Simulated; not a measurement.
Two isomers of CH6O2Si2: A = `O=C([SiH3])O[SiH3]`, B = `[SiH3]C1O[SiH2]O1`.

Gas-phase electronic energies from the program, PBE0-D4/def2-TZVP geometries. CCSD(T)/CBS adds triple-zeta CCSD(T) − MP2 to the extrapolated MP2 energy (def2 sets, frozen cores). DFT in def2-TZVPP. B3LYP here is the variant with VWN-RPA as its local correlation; programs differ in this.

Q: Which is lower in electronic energy at CCSD(T)/CBS, and by how much? (Estimate.)

A: The calculation gave: B, by 5.7 kJ/mol.

Q: Give E(B) − E(A) in kJ/mol with B3LYP-D4, B2PLYP, B3LYP, HF/def2-TZVPP, ωB97M-V, MP2/def2-TZVPP, PBE-D4. (Estimate.)

A: The calculation gave: B3LYP-D4 12.6, B2PLYP 9.0, B3LYP 15.6, HF/def2-TZVPP 9.4, ωB97M-V -2.8, MP2/def2-TZVPP -6.5, PBE-D4 12.4. The order is the other way round with B3LYP-D4, B2PLYP, B3LYP, HF/def2-TZVPP, PBE-D4.

Largest T1 diagnostic: 0.016.

In def2-TZVPP, CCSD(T) changes the Hartree–Fock value by −10.2 kJ/mol (the triples alone add +3.7 kJ/mol) and MP2 changes it by −15.9 kJ/mol. The D4 term adds −3.1 kJ/mol with B3LYP and −1.4 kJ/mol with PBE0; it sums over pairs of atoms, weighted by their polarisabilities, and B3LYP, whose exchange is more repulsive, gets the larger term.

Wall times of runs on species here (11 atoms): PBE-D4/def2-TZVPP single point (2 runs), 2.1 to 2.5 s each; CCSD(T)/def2-TZVPP single point (2 runs), 2.1 to 2.7 min each. They ran on 4 threads of Arm Neoverse V1 or Arm Neoverse V2. The hosts were shared, so the times are rough. The program was a development build.
